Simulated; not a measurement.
`C[SiH2]C(F)S`, relaxed with RKS PBE0-D4/def2-TZVP in the Gaussian-basis code of the program from a PBE-D4/def2-SVP geometry. The force threshold is 0.005 eV/Å; the program also tests the step.

Charge 0, multiplicity 1.

Start:

```xyz
12

C    -1.036   -0.152   -1.225
Si    0.017    0.971   -0.136
C     1.165   -0.099    0.976
F     2.086   -0.754    0.152
S     0.262   -1.252    2.060
H    -0.388   -0.877   -1.759
H    -1.785   -0.716   -0.632
H    -1.585    0.442   -1.983
H     0.898    1.840   -0.992
H    -0.824    1.847    0.751
H     1.727    0.539    1.696
H    -0.537   -1.788    1.093
```

```csv
step,energy (eV),largest force (eV/Å),largest move (Å)
1,-23608.5061,0.604,0.000
2,-23608.5524,0.270,0.033
3,-23608.5596,0.067,0.020
4,-23608.5600,0.036,0.010
5,-23608.5600,0.012,0.005
6,-23608.5600,0.002,0.002
```

End:

```xyz
12

C    -1.034   -0.154   -1.224
Si    0.016    0.943   -0.140
C     1.159   -0.098    0.971
F     2.108   -0.743    0.179
S     0.288   -1.247    2.031
H    -0.409   -0.869   -1.764
H    -1.781   -0.705   -0.650
H    -1.566    0.452   -1.962
H     0.886    1.815   -0.974
H    -0.812    1.793    0.755
H     1.704    0.547    1.669
H    -0.558   -1.734    1.108
```

Hardware: 4 threads of a server CPU on a shared host. Wall time 31 s, peak host memory 0.59 GiB.
